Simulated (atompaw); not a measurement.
# PBEsol PAW (atompaw) dataset for Sr, scalar-relativistic all-electron reference.

atompaw 4.2.0.5 input, output lines left out:

```
Sr 38
GGA-PBESOL scalarrelativistic loggrid 1500 logderivrange -3 5 201
5 5 4 0 0 0
5 0 1
5 1 0
4 2 0
0 0 0
c
c
c
c
v
c
c
c
v
c
v
2
3.00 2.50 2.15 2.00
y
0.5
n
y
-0.05
n
y
-0.2
n
bloechl besselshape
3 0 ultrasoft
```

All-electron outer shells of the reference configuration (PBEsol, scalar-relativistic, ld1.x):

```tsv
shell	level (eV)	outermost node (bohr)	outermost maximum (bohr)
4p	-29.11	0.61	1.33
5s	-8.34	1.64	3.45
4d	-6.79	0.65	1.99
5p	-5.40	1.92	4.26
```

Question: Does this generation succeed?

Answer: No. atompaw 4.2.0.5 stopped with "atompaw: The overlap operator has at least one negative eigenvalue!": the overlap operator built from these waves and projectors is not positive definite.

Timing: the atompaw run behind this lasted 2 s of wall time on one thread (processor not recorded).
